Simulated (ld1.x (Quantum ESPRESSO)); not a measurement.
## vanadium: ultrasoft pseudisation with PBEsol, scalar-relativistic reference atom.

The input file (ld1.x (Quantum ESPRESSO) 7.5):

```
&input
   title='V', zed=23., rel=1, dft='PBESOL', iswitch=3,
   config='[Ar] 3d4 4s1 4p0',
   nld=3, rlderiv=5.15, eminld=-2.0, emaxld=5.0, deld=0.02
 /
 &inputp
   pseudotype=3, tm=.true., lloc=-2, rcloc=3.00,
   nlcc=.true.,
   which_augfun='PSQ', rmatch_augfun=1.30,
   file_pseudopw='V.UPF', file_wfcaegen='ae.wfc', file_wfcncgen='nc.wfc', file_beta='beta', file_chi='chi', file_wfcusgen='us.wfc'
 /
6
4S  1  0   1.00   0.00  1.95  2.30  0.0
4S  1  0   0.00   1.20  1.95  2.30  0.0
4P  2  1   0.00   0.00  3.80  4.75  0.0
4P  2  1   0.00   4.40  3.80  4.75  0.0
3D  3  2   4.00   0.00  1.75  2.00  0.0
3D  3  2   0.00   1.00  1.75  2.00  0.0
 &test
   configts(1)='3d4 4s1 4p0'
 /
```

Command:

```bash
ld1.x < V.in > V.out
```

The program printed (shortened: banner, matrices, multipoles, cross overlaps and the repeated all-electron block are left out):

```
[... start of the log left out ...]
      Wfc-us  4S rcutus= 2.315  Estimated cut-off energy=     9.78 Ry
      Wfc-us  4P rcutus= 4.780  Estimated cut-off energy=     3.36 Ry
      Wfc-us  4P rcutus= 4.780  Estimated cut-off energy=     4.14 Ry
      Wfc-us  3D rcutus= 1.993  Estimated cut-off energy=    28.95 Ry
      Wfc-us  3D rcutus= 1.993  Estimated cut-off energy=    50.38 Ry

     Q pseudized with Bessel functions
     Expected ecutrho=     306.2712 due to l1=  2   l2=  2

       Warning: n=1, l=0 expected 0 nodes, found 1
       Setting wfc to zero for this iteration
       (This warning will only be printed once per wavefunction)

       Zero norm: self consistency problem; state:  2 (l=  0, j=0.0)

     ------------------- End of pseudopotential generation -------------------

     Computing logarithmic derivative in   5.12062

       Warning: n=3, l=2 expected 0 nodes, found 1
       Setting wfc to zero for this iteration
       (This warning will only be printed once per wavefunction)

       Zero norm: self consistency problem; state:  1 (l=  2, j=0.0)
       Zero norm: self consistency problem; state:  2 (l=  0, j=0.0)
       Zero norm: self consistency problem; state:  1 (l=  2, j=0.0)
       Zero norm: self consistency problem; state:  2 (l=  0, j=0.0)
       Zero norm: self consistency problem; state:  1 (l=  2, j=0.0)
       Zero norm: self consistency problem; state:  2 (l=  0, j=0.0)

 %%%%%%%%%%%%%%%%%%%%%%%%%%%%%%%%%%%%%%%%%%%%%%%%%%%%%%%%%%%%%%%%%%%%%%%%%%%%%%
     Error in routine run_pseudo (1):
     Errors in PS-KS equation
 %%%%%%%%%%%%%%%%%%%%%%%%%%%%%%%%%%%%%%%%%%%%%%%%%%%%%%%%%%%%%%%%%%%%%%%%%%%%%%

     stopping ...
```

The run stopped because the pseudo-atom solver did not find the valence states with the expected number of nodes, which is the usual sign of a ghost state.

The run took about 0.92 s on one core of a shared server CPU.
